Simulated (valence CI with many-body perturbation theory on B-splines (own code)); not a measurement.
Questions on Mc CII

Level of theory: configuration interaction combined with many-body perturbation theory (CI+MBPT): four valence electrons over a frozen Dirac-Fock core [Ne], radial functions for each j: 11 s, 11 p, 9 d, 7 f, 5 g, 2 h, 1 i, with the one-electron correlation potential Σ1, the two-electron term Σ2, the three-electron term Σ3, Breit, model QED; selected CI, second order for the rest (own B-spline code, finite nucleus).

The last digits are not significant, and no measured levels were compared; by estimate large intervals hold to a few tenths of a per cent, small ones and those within an open d or f shell to about a per cent. The start configuration was taken from a lighter ion of the sequence.

Levels are named by their leading jj configuration (3d3/2^4 stands for four electrons in 3d with j = 3/2), which in mixed levels can hold well under half, so a name can repeat and another be missing.

Rates and lifetimes use the calculated energies. Strong lines usually hold to 10 to 20 %, long lifetimes can be off by a factor of two.

**Question.** What is the ground level?

**Answer.** (3s^2 3p1/2^2) J=0, composition 67 % 3s²3p² ³P + 33 % 3s²3p² ¹S.

**Question.** Where does the other parity begin?

**Answer.** At (3s 3p1/2^2 3p3/2) J=2, 3818.2 eV.

**Question.** Name the longest-lived excited levels whose lifetime is computed, and their main decay.

**Answer.** (3s^2 3p1/2 3d3/2) J=2 at 3869.8 eV lives 30.8 ps, mostly by E1 to (3s^2 3p1/2 3p3/2) J=2; (3s^2 3p1/2 3p3/2) J=2 at 3497.4 eV lives 28.3 ps, mostly by E2 to (3s^2 3p1/2^2) J=0.

**Question.** How well does LS coupling describe the low levels?

**Answer.** Among the lowest 20 levels the leading LS term, summed over configurations, holds 58 % on average. For single configurations the figures are 54 % in LS and 92 % in jj coupling. Terms mix most in the J = 2 level at 4884.4 eV, where the leading one holds 27 %.

**Question.** What are the static dipole polarisabilities of the lowest levels?

**Answer.** (3s^2 3p1/2^2) J=0 0.000116 bohr³, of which the core gives 5.50e-06.

**Question.** What is the ionisation energy?

**Answer.** 20866 eV.

Timing: the run behind this needed 3.2 min on one thread of Arm Neoverse V2. The host was shared, so the time is rough.
